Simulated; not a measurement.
Basis sets compared for SiHMe2(N(SiMe3)2) (C₈H₂₅NSi₃). Total charge 0; singlet. Geometry r2SCAN-D4/def2-SVP. The program on 2 threads of AMD EPYC 7R13 on a shared host and a share (18 GiB) of an NVIDIA H100 80GB HBM3; times are rough, and most runs start from earlier orbitals.

Cartesian coordinates in Å:
```
Si -0.9910 -1.6163 -0.5338
H -1.4893 -2.3511 0.6703
C -2.4764 -1.1456 -1.5881
H -3.0259 -2.0426 -1.9190
H -2.1829 -0.5825 -2.4888
H -3.1718 -0.5130 -1.0131
C 0.0959 -2.8437 -1.4602
H 0.2951 -2.5551 -2.5021
H -0.4130 -3.8223 -1.4779
H 1.0629 -2.9801 -0.9493
N -0.1447 -0.1854 0.0587
Si -0.1460 0.1325 1.8067
C -0.0106 1.9766 2.1808
C -1.7542 -0.4064 2.6293
C 1.2871 -0.7823 2.6141
Si 0.7421 0.8895 -1.0349
C 0.9638 0.1304 -2.7461
C 2.4868 1.2043 -0.3934
C -0.1764 2.5141 -1.2856
H -0.9170 2.5104 1.8510
H 0.8604 2.4830 1.7401
H 0.0594 2.0980 3.2752
H -2.6357 -0.0710 2.0578
H -1.8115 0.0594 3.6280
H -1.8340 -1.4949 2.7637
H 2.2578 -0.4434 2.2175
H 1.2985 -0.6381 3.7076
H 1.2093 -1.8654 2.4207
H 1.6302 -0.7455 -2.7305
H 1.4377 0.8910 -3.3898
H 0.0210 -0.1626 -3.2344
H 3.0453 0.2552 -0.3355
H 3.0297 1.8675 -1.0879
H 2.5206 1.6710 0.6023
H 0.3420 3.1417 -2.0303
H -0.2700 3.1015 -0.3605
H -1.1948 2.3212 -1.6625
```

Single mean-field runs in def2-TZVP are fitted with def2-universal-jkfit.

Binding counts from free atoms (Si triplet, H doublet, C triplet, N quartet) in the same basis, without a counterpoise term.

| level | functions | energy (Eh) | HOMO (eV) | LUMO (eV) | binding per atom (eV) | wall time |
| --- | --- | --- | --- | --- | --- | --- |
| PBE-D4/def2-SVP | 305 | -1241.7994 | -5.36 | 0.42 | 4.03 | 1.9 s |
| PBE0-D4/def2-SVP | 305 | -1241.9752 | -6.69 | 1.22 | 4.01 | 1.9 s |

Problem. Estimate the rows for PBE-D4/def2-TZVP (with forces), PBE0-D4/def2-TZVP (with forces).

Solution. 
```json
{"level": "PBE-D4/def2-TZVP (with forces)", "functions": "540", "energy (Eh)": "-1242.5336", "HOMO (eV)": "-5.55", "LUMO (eV)": "-0.09", "binding per atom (eV)": "4.03", "wall time": "3.5 s"}
{"level": "PBE0-D4/def2-TZVP (with forces)", "functions": "540", "energy (Eh)": "-1242.6935", "HOMO (eV)": "-6.82", "LUMO (eV)": "0.67", "binding per atom (eV)": "4.00", "wall time": "3.3 s"}
```
